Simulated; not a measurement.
Computed with an electronic-structure code on PBE0-D4/def2-TZVP structures; ΔE is electronic, products minus reactants. CBS: MP2 limit from def2 TZ/QZ plus the TZ coupled-cluster correction, frozen cores. Functionals use def2-TZVPP. One conformer a species, not always the lowest.

Consider the redistribution: `CN[SiH2]N` + `OC1=NB1` → `CN[SiH3]` + `NB1N=C1O`.

| level | ΔE (eV) |
| --- | --- |
| B97M-V | -0.33 |
| CCSD(T)/def2-TZVPP | -0.30 |

(1) What does CCSD(T)/CBS give? (Best estimate.)

Largest T1 diagnostic among the species: 0.014.

## Answers

(1) The program gave: -0.26 eV. The listed levels differ from it by -0.07, -0.04 eV.

From BLYP to BHLYP (50 % exact exchange), in def2-TZVPP and without D4, ΔE moves by +0.08 eV. Leaving LDA and LC-ωPBE aside and taking each functional with its dispersion term where it has one, the values, not all of them listed here, spread over 0.11 eV, from PBE-D4 to ωB97M-V. LDA lies −0.04 eV from PBE without D4.

CCSD(T)/CBS has its own doubt, a few kJ/mol and more with outer-core shells, so smaller differences from it don't rank the levels.

Wall times of runs on species here (6 to 12 atoms): LC-wPBE/def2-TZVPP single point (3 runs), 1.2 to 2.5 s each; PBE0-D4/def2-TZVP vibrational analysis (4 runs), 36 s to 2.8 min each. They ran on 2 to 4 threads of various AMD EPYC and Arm Neoverse processors (where recorded). Some hosts were shared, so the times are rough. The program was a development build.
